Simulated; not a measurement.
The numbers below are computed, except where a source is named.
Lr, configuration [Rn] 5f14 6d(3/2: 1, 5/2: 0) 7s2 (not the ground configuration). Level of theory: Dirac Kohn-Sham, PBE, spin-unpolarised, spherical densities, finite nucleus; Fermi nuclear charge, rms radius 5.95 fm (estimated from 0.836 A^(1/3) + 0.57 fm) (a radial shooting solver on a logarithmic mesh with Libxc functionals).

Radial electron density D(r) = 4 pi r^2 rho(r):

```
   r/bohr * D(r) (the largest magnitude, 204, reaches the edge; | marks zero)
 0.002478 |                            *
  0.00344 |                                    *
 0.004776 |                                          *
 0.006577 |                                             *
  0.00913 |                                            *
  0.01267 |                                        *
  0.01745 |                                        *
  0.02423 |                                               *
  0.03363 |                                                      *
  0.04632 |                                                  *
   0.0643 |                                            *
  0.08926 |                                                    *
   0.1229 |                                                 *
   0.1706 |                                    *
   0.2369 |                                         *
   0.3262 |                             *
   0.4528 |               *
   0.6286 |              *
   0.8657 |         *
    1.202 |    *
    1.668 | *
    2.297 |*
    3.189 *
    4.427 *
    6.097 *
    8.464 *
    11.75 *
```

D(r) has 5 maxima, at r = 0.00696, 0.0356, 0.101, 0.243, 0.549 bohr, and minima at 0.0154, 0.0623, 0.175, 0.502 bohr, inside which lie 2.16, 10.72, 30.23, 64.17 electrons.

Time and hardware: the run behind this needed 0.22 s on one thread (processor not recorded).
